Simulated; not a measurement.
C3H11NSi (SMILES CCN[SiH2]C) moved off its minimum; all values from the program, cores frozen in correlated methods.
(charge 0, multiplicity 1)
```xyz
16

C     -2.7251     0.6922    -0.0651
C     -1.5532    -0.3086    -0.3745
N     -0.3999     0.2457    -0.3117
Si     1.0417    -0.6311     0.1902
C      2.5531     0.5298     0.3422
H     -3.7965     0.2430    -0.0263
H     -2.6686     1.6619    -0.6930
H     -2.5562     1.0741     0.9806
H     -1.8250    -0.8011    -1.4242
H     -1.7207    -1.0995     0.3060
H     -0.2151     1.0498    -0.8723
H      1.6012    -1.6987    -0.8299
H      0.8375    -1.3808     1.3319
H      3.4065     0.0485     0.6495
H      2.3049     1.2816     1.1298
H      2.7549     1.1645    -0.5656
```

Forces at r2SCAN/def2-TZVPP (eV/Å):

| atom | Fx | Fy | Fz |
|---|---|---|---|
| C1 | -0.779 | 1.000 | 0.793 |
| C2 | -8.606 | -2.019 | -3.173 |
| N3 | 8.051 | 1.857 | 1.484 |
| Si4 | 1.743 | 0.935 | -3.212 |
| C5 | -3.071 | 2.516 | -0.511 |
| H6 | 1.846 | 0.672 | -0.569 |
| H7 | -0.289 | -1.692 | 0.547 |
| H8 | -0.072 | -0.327 | -0.728 |
| H9 | 0.358 | 0.616 | 1.405 |
| H10 | 0.245 | -1.125 | 0.971 |
| H11 | -0.127 | 0.479 | -0.381 |
| H12 | -0.769 | 0.657 | 0.525 |
| H13 | -0.652 | -0.968 | 2.013 |
| H14 | 2.059 | -1.317 | 0.535 |
| H15 | 0.226 | -0.396 | -0.328 |
| H16 | -0.164 | -0.889 | 0.629 |

Question: Give the forces (eV/Å), the total energy and the dipole at CCSD(T)/aug-cc-pV(T+d)Z.

Answer: 
```csv
atom,Fx,Fy,Fz
C1,-0.778,1.049,0.805
C2,-9.223,-2.377,-3.329
N3,8.550,2.178,1.505
Si4,1.747,0.738,-3.211
C5,-3.009,2.598,-0.498
H6,1.820,0.641,-0.582
H7,-0.279,-1.677,0.513
H8,-0.052,-0.333,-0.689
H9,0.407,0.678,1.488
H10,0.269,-1.131,1.008
H11,-0.141,0.484,-0.394
H12,-0.798,0.702,0.562
H13,-0.655,-0.948,1.987
H14,2.106,-1.367,0.546
H15,0.203,-0.365,-0.290
H16,-0.167,-0.872,0.579
```
Energy -464.4363 hartree, dipole 0.92 D.
